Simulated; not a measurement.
Pu, 94 electrons, occupied as [Rn] 5f6 7s2 (the NIST ground configuration).

Method: Dirac Kohn-Sham, PBEsol, spin-unpolarised, spherical densities, finite nucleus; open shells are shared between the two j in proportion to 2j + 1; Fermi nuclear charge, rms radius 5.8948 fm; computed with a radial shooting solver on a logarithmic mesh with Libxc functionals.

Energy parts (eV):
part                       energy
total                  -807157.32
kinetic                 998449.51
electron-nucleus      -2092688.38
Hartree                 300439.39
exchange-correlation    -13357.84

Orbitals (lengths in bohr, moments of r in powers of bohr; <r^-3> diverges for s and p1/2; r(max) is where P^2 peaks; r(90%) holds 90 % of the orbital's charge):
\begin{tabular}{lrrrrrr}
orbital & occ. & eigenvalue (eV) & <r> & <r^-3> & r(90%) & r(max) \\ \hline
1s1/2 & 2 & -121830.5 & 0.01323 & - & 0.0246 & 0.007820 \\
2s1/2 & 2 & -22941.14 & 0.05471 & - & 0.0867 & 0.04701 \\
2p1/2 & 2 & -22166.67 & 0.04414 & - & 0.0749 & 0.03331 \\
2p3/2 & 4 & -17908.06 & 0.05464 & 38210 & 0.0889 & 0.04251 \\
3s1/2 & 2 & -5829.917 & 0.1426 & - & 0.211 & 0.1328 \\
3p1/2 & 2 & -5470.905 & 0.1337 & - & 0.203 & 0.1227 \\
3p3/2 & 4 & -4484.227 & 0.1525 & 9564 & 0.229 & 0.1409 \\
3d3/2 & 4 & -3909.071 & 0.1313 & 1706 & 0.204 & 0.1081 \\
3d5/2 & 6 & -3711.156 & 0.1369 & 1296 & 0.211 & 0.1130 \\
4s1/2 & 2 & -1502.188 & 0.3093 & - & 0.443 & 0.2952 \\
4p1/2 & 2 & -1338.136 & 0.3070 & - & 0.445 & 0.2907 \\
4p3/2 & 4 & -1078.008 & 0.3441 & 2553 & 0.497 & 0.3259 \\
4d3/2 & 4 & -815.1378 & 0.3399 & 429.5 & 0.503 & 0.3132 \\
4d5/2 & 6 & -767.5976 & 0.3508 & 317.2 & 0.519 & 0.3233 \\
4f5/2 & 6 & -421.6344 & 0.3380 & 79.39 & 0.523 & 0.2734 \\
4f7/2 & 8 & -409.0125 & 0.3433 & 74.09 & 0.530 & 0.2778 \\
5s1/2 & 2 & -335.0747 & 0.6402 & - & 0.904 & 0.6097 \\
5p1/2 & 2 & -270.0713 & 0.6639 & - & 0.945 & 0.6256 \\
5p3/2 & 4 & -206.7617 & 0.7436 & 618.5 & 1.06 & 0.6980 \\
5d3/2 & 4 & -111.1141 & 0.8281 & 86.67 & 1.21 & 0.7503 \\
5d5/2 & 6 & -101.7007 & 0.8564 & 63.00 & 1.25 & 0.7739 \\
6s1/2 & 2 & -48.7207 & 1.420 & - & 2.02 & 1.296 \\
6p1/2 & 2 & -29.9796 & 1.593 & - & 2.30 & 1.414 \\
6p3/2 & 4 & -20.0857 & 1.856 & 90.77 & 2.70 & 1.620 \\
7s1/2 & 2 & -3.8961 & 4.107 & - & 6.04 & 3.487 \\
5f5/2 & 2.57143 & -2.5182 & 1.411 & 6.806 & 2.34 & 0.9835 \\
5f7/2 & 3.42857 & -1.5065 & 1.487 & 6.047 & 2.50 & 1.005 \\
\end{tabular}

The highest occupied level is 5f7/2 at -1.506 eV. The density falls to 0.001 e/bohr^3 at r = 5.24 bohr. For comparison, the ionisation energy in NIST's Atomic Spectra Database is 6.026 eV (measured). In exact Kohn-Sham theory the highest level is minus the ionisation energy, but local and semilocal functionals leave it too shallow, through self-interaction and a potential that decays too fast; potentials with the right tail come closer.

Beside tabulated values, note that spin-unpolarised runs miss the spin-polarisation part of the exchange energy of open shells.

Run time: the run behind this took 8.7 s on one thread (processor not recorded).
